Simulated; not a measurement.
Values are calculated unless marked as measured or tabulated.
Species: the lanthanum ion La4+. Configuration: [Kr] 4d10 5s2 5p5.

Code: a radial shooting solver on a logarithmic mesh with Libxc functionals. Model: Dirac Kohn-Sham, PBE, spin-unpolarised, spherical densities, point nucleus; open shells fill j = l - 1/2 first.

Energy parts (eV):
total: -231143.22
kinetic: 247389.50
electron-nucleus: -560385.25
Hartree: 87369.94
exchange-correlation: -5517.41

Orbitals (lengths in bohr, moments of r in powers of bohr; r(max) is where P^2 peaks):
| orbital | occ. | eigenvalue (eV) | r(max) | <r^2> | small-component weight |
|---|---|---|---|---|---|
| 1s1/2 | 2 | -38758.18 | 0.01607 | 0.0008536 | 4.44e-02 |
| 2s1/2 | 2 | -6199.562 | 0.09108 | 0.01356 | 9.62e-03 |
| 2p1/2 | 2 | -5848.734 | 0.06950 | 0.009960 | 9.65e-03 |
| 2p3/2 | 4 | -5435.592 | 0.07466 | 0.01123 | 9.09e-03 |
| 3s1/2 | 2 | -1355.942 | 0.2606 | 0.09282 | 2.93e-03 |
| 3p1/2 | 2 | -1208.108 | 0.2472 | 0.08768 | 2.87e-03 |
| 3p3/2 | 4 | -1127.575 | 0.2585 | 0.09530 | 2.71e-03 |
| 3d3/2 | 4 | -868.7854 | 0.2082 | 0.07844 | 2.59e-03 |
| 3d5/2 | 6 | -851.5562 | 0.2114 | 0.08061 | 2.55e-03 |
| 4s1/2 | 2 | -303.8351 | 0.6085 | 0.4823 | 8.96e-04 |
| 4p1/2 | 2 | -249.4190 | 0.6190 | 0.5167 | 8.32e-04 |
| 4p3/2 | 4 | -232.2605 | 0.6430 | 0.5584 | 7.83e-04 |
| 4d3/2 | 4 | -143.0400 | 0.6669 | 0.6698 | 6.42e-04 |
| 4d5/2 | 6 | -140.0534 | 0.6748 | 0.6865 | 6.30e-04 |
| 5s1/2 | 2 | -74.4081 | 1.394 | 2.567 | 2.13e-04 |
| 5p1/2 | 2 | -58.8999 | 1.512 | 3.110 | 1.77e-04 |
| 5p3/2 | 3 | -56.0601 | 1.570 | 3.347 | 1.66e-04 |

The highest occupied level is 5p3/2 at -56.060 eV. For comparison, the ionisation energy in NIST's Atomic Spectra Database is 62 eV (semi-empirical). In exact Kohn-Sham theory the highest level is minus the ionisation energy, but local and semilocal functionals leave it too shallow, through self-interaction and a potential that decays too fast; potentials with the right tail come closer. Summed over all electrons, <r^2> = 34.06 bohr^2, which gives a Langevin (diamagnetic) susceptibility term of -27 x 10^-6 cm^3/mol.

Run on one thread of a shared host, so times are rough (Arm Neoverse V2): 0.13 s of CPU time, 0.13 s wall, 14 iterations on 2476 mesh points.

Beside tabulated values, note that spin-unpolarised runs miss the spin-polarisation part of the exchange energy of open shells.
